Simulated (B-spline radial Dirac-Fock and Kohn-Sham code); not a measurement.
Electron momentum distribution of Bk: Compton profiles

System: the free berkelium atom, configuration [Rn] 5f7 6d2 7s2 (an excited configuration).

Model: the impulse approximation on relativistic Hartree-Fock (Dirac-Fock) wave functions, averaged over the configuration. Program: an atomic code on a B-spline grid. pz is in atomic units of momentum; subshell profiles are per electron, for a selection of subshells; open shells are spread over both j values by their weights.

```
 pz   J total   J 3d3/2   J 4p3/2   J 6p3/2   J 7s1/2
0.2     12.46    0.0227    0.0736     0.400      1.05
0.3     11.47    0.0227    0.0736     0.397     0.595
0.4     10.70    0.0227    0.0736     0.389     0.288
0.5     10.16    0.0227    0.0736     0.376     0.134
0.6     9.755    0.0227    0.0736     0.355    0.0769
0.8     8.997    0.0227    0.0736     0.297    0.0630
  1     8.201    0.0227    0.0735     0.226    0.0562
1.2     7.451    0.0227    0.0734     0.157    0.0392
1.4     6.821    0.0227    0.0732     0.102    0.0230
1.6     6.326    0.0227    0.0729    0.0626    0.0124
1.8     5.939    0.0227    0.0726    0.0387   0.00695
  2     5.623    0.0227    0.0721    0.0262   0.00482
2.5     4.956    0.0227    0.0701    0.0189   0.00420
  3     4.313    0.0227    0.0671    0.0182   0.00351
  4     3.188    0.0227    0.0578   0.00960   0.00116
  5     2.494    0.0227    0.0454   0.00329  0.000491
  7     1.829    0.0225    0.0216   0.00189  0.000366
 10     1.171    0.0215   0.00663  0.000681  7.05e-05
 15    0.5851    0.0174   0.00515  0.000203  4.26e-05
 20    0.3371    0.0117   0.00235  0.000117  9.78e-06
 30    0.1376   0.00382  0.000396  1.56e-05  5.03e-06
 40   0.06702   0.00109  0.000357  1.35e-05  1.92e-06
 60   0.02227  0.000106  0.000128  5.01e-06    < 1e-6
100  0.005451  3.01e-06  1.05e-05    < 1e-6    < 1e-6
```

Task: What is the peak value J(0), and which subshell contributes most to it?

Result: J(0) = 13.79. The 7s1/2 subshell gives the largest part, 24 %.

Mean momentum ⟨p⟩ by subshell (a.u.): 1s1/2 124, 2s1/2 43.9, 2p1/2 56.7, 2p3/2 44.0, 3s1/2 21.5, 3p1/2 25.6, 3p3/2 21.8, 3d3/2 26.2, 3d5/2 25.1, 4s1/2 11.6, 4p1/2 13.0, 4p3/2 11.5, 4d3/2 13.0, 4d5/2 12.5, 4f5/2 13.8, 4f7/2 13.6, 5s1/2 5.91, 5p1/2 6.37, 5p3/2 5.64, 5d3/2 5.78, 5d5/2 5.56, 5f5/2 4.60, 5f7/2 4.48, 6s1/2 2.55, 6p1/2 2.58, 6p3/2 2.14, 6d3/2 1.50, 6d5/2 1.40, 7s1/2 0.663.

Values without a named source are computed, but for edge energies of neutral atoms, which are taken from tables.
